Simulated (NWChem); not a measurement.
|  | SMILES | formula | geometry optimised at |
|---|---|---|---|
| A | C1CCB1O | C3H7BO | PBE-D3(BJ)/def2-SVP |
| B | [Br][AlH][CH3] | CH4AlBr | B3LYP/6-31G* (spherical d) |
| C | PB | BPH4 | PBE0/def2-SVP |
| D | O=C1O[SiH](F)O1 | CHFO3Si | PBE-D3(BJ)/def2-SVP |

Rank by dipole moment, lowest first, as NWChem gives it at M06-L/6-31G*. Flexible species stand in one conformer each, which need not be the lowest.

C (0.91 D), A (1.53 D), B (2.09 D), D (3.74 D)
